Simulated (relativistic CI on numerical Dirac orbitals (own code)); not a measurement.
## Ds⁶⁷⁺: sensitivity of the levels to the model

Base calculation: Dirac-Coulomb-Breit CI, separate exchange-only KLI orbitals for each configuration, model QED (radiative potential, 1s self-energy scaled to tabulated hydrogen-like ionisation energies), unscaled Slater integrals.

Configuration list (outside the closed core [Ar] 3d10): 4s2 4p6 4d7, 4s2 4p6 4d6 4f, 4s2 4p5 4d8, 4s2 4p5 4d7 4f, 4s 4p6 4d8, 4s 4p6 4d7 4f, 4s2 4p6 4d6 5s, 4s2 4p6 4d5 4f 5s, 4s2 4p6 4d6 5p, 4s2 4p5 4d7 5s, 4s2 4p6 4d6 5f, 4s2 4p6 4d5 5s 5p, 4p6 4d8 4f, 4s2 4p6 4d6 6s, 4s 4p6 4d7 5s, 4p6 4d9, 4p5 4d10, 4p5 4d9 4f, 4s2 4p6 4d5 5s2, 4s2 4p6 4d4 4f 5s2, 4s2 4p5 4d5 4f 5s2, 4s 4p6 4d5 4f 5s2, 4p6 4d8 5s, 4p5 4d9 5s, 4p5 4d8 4f 5s, 4p6 4d7 5s2, 4p6 4d6 4f 5s2, 4p5 4d8 5s2, 4p5 4d7 4f 5s2. Double excitations out of closed p, d and f shells are left out; levels of such configurations are missing from the list, as are those of other unlisted configurations, and high levels can miss mixing partners.

Variants: (1) QED terms removed; (2) only the first configuration. Shifts of the energy above 4s2 4p6 4d7 4F_9/2, in eV, for the lowest level and the first level of each name with at least 55 % of one term (blank where a level changes its place among those of its configuration and J or its character, or is not in the variant):

```json
{"Level": "4s2 4p6 4d7 4F_9/2", "Base": "0.000", "Δ(1)": "0.000", "Δ(2)": "0.000"}
{"Level": "4s2 4p6 4d7 4F_7/2", "Base": "138.162", "Δ(1)": "-0.257", "Δ(2)": "-0.420"}
{"Level": "4s2 4p6 4d7 4P_5/2", "Base": "147.122", "Δ(1)": "-0.258", "Δ(2)": "-0.545"}
{"Level": "4s2 4p6 4d7 2H_11/2", "Base": "148.605", "Δ(1)": "-0.257", "Δ(2)": "-0.046"}
{"Level": "4s2 4p6 4d7 2F_7/2", "Base": "154.417", "Δ(1)": "-0.257", "Δ(2)": "-0.405"}
{"Level": "4s2 4p6 4d7 2D_3/2", "Base": "171.155", "Δ(1)": "-0.258", "Δ(2)": "-1.371"}
{"Level": "4s2 4p6 4d7 4F_5/2", "Base": "281.404", "Δ(1)": "-0.514", "Δ(2)": "-0.944"}
{"Level": "4s2 4p5 4d8 4G°_11/2", "Base": "463.994", "Δ(1)": "+1.243", "Δ(2)": ""}
```

At this charge energies of transitions that change n are usually good to better than 1 %, and those within a shell (Δn = 0) to a few per cent.

Ionisation energy from the two ground configurations alone: base 4870.77 eV. The NIST ASD value (theoretical) is 4870 eV.

LS names give the leading component of a level, which can be under half, so a name can repeat, a term be missing and a line seem to break the LS rules.

Cost: 3 timed runs behind this took 0.05 to 11 s of wall time each, on one thread of Intel Xeon Platinum 8559C (Emerald Rapids). The hosts were shared, so the times are rough.
